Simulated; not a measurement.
Sg+, 105 electrons, occupied as [Rn] 5f14 6d3 7s1.5 6f0.5 (fractional occupations, a model configuration). All-electron calculation, scalar-relativistic Kohn-Sham, PBE, spin-polarised, spherical densities, point nucleus; open shells are filled with parallel spins first (spin-orbit coupling, left out, can overturn this in heavy ions). Program: a radial shooting solver on a logarithmic mesh with Libxc functionals.

Unscreened Slater integrals over Kohn-Sham orbitals (eV). They are taken over the spin-up orbitals.

| integral | value |
|---|---|
| F0(6f,6f) | 2.6149 |
| F2(6f,6f) | 1.4037 |
| F4(6f,6f) | 0.92584 |
| F6(6f,6f) | 0.68181 |
| F0(6f,6d) | 3.3508 |
| F2(6f,6d) | 0.41773 |
| F4(6f,6d) | 0.13897 |
| G1(6f,6d) | 0.15553 |
| G3(6f,6d) | 0.092274 |
| G5(6f,6d) | 0.064138 |
| F0(6f,7s) | 3.3370 |
| G3(6f,7s) | 0.18160 |
| F0(6f,5f) | 3.3676 |
| F2(6f,5f) | 0.089051 |
| F4(6f,5f) | 0.014107 |
| F6(6f,5f) | 0.0066739 |
| G0(6f,5f) | 0.0073109 |
| G2(6f,5f) | 0.0077132 |
| G4(6f,5f) | 0.0059079 |
| G6(6f,5f) | 0.0046018 |
| F0(6d,6d) | 11.730 |
| F2(6d,6d) | 6.1985 |
| F4(6d,6d) | 4.1124 |
| F0(6d,7s) | 10.034 |
| G2(6d,7s) | 3.8879 |
| F0(6d,5f) | 14.775 |
| F2(6d,5f) | 4.2403 |
| F4(6d,5f) | 2.0978 |
| G1(6d,5f) | 1.7301 |
| G3(6d,5f) | 1.4286 |
| G5(6d,5f) | 1.1150 |
| F0(7s,7s) | 9.1076 |
| F0(7s,5f) | 11.558 |
| G3(7s,5f) | 0.56226 |
| F0(5f,5f) | 28.541 |
| F2(5f,5f) | 14.350 |
| F4(5f,5f) | 9.4687 |
| F6(5f,5f) | 6.9950 |

Derived for the open shells (J is the average intra-shell exchange parameter used in DFT+U). 6d: Racah B = F2/49 - 5 F4/441 = 0.07987 eV, C = 35 F4/441 = 0.3264 eV, C/B = 4.09, F4/F2 = 0.663, J = (F2 + F4)/14 = 0.7365 eV. 6f: F4/F2 = 0.660, F6/F2 = 0.486, J = (286 F2 + 195 F4 + 250 F6)/6435 = 0.1169 eV.

The calculation behind this took 0.52 s of wall time on one thread (processor not recorded).
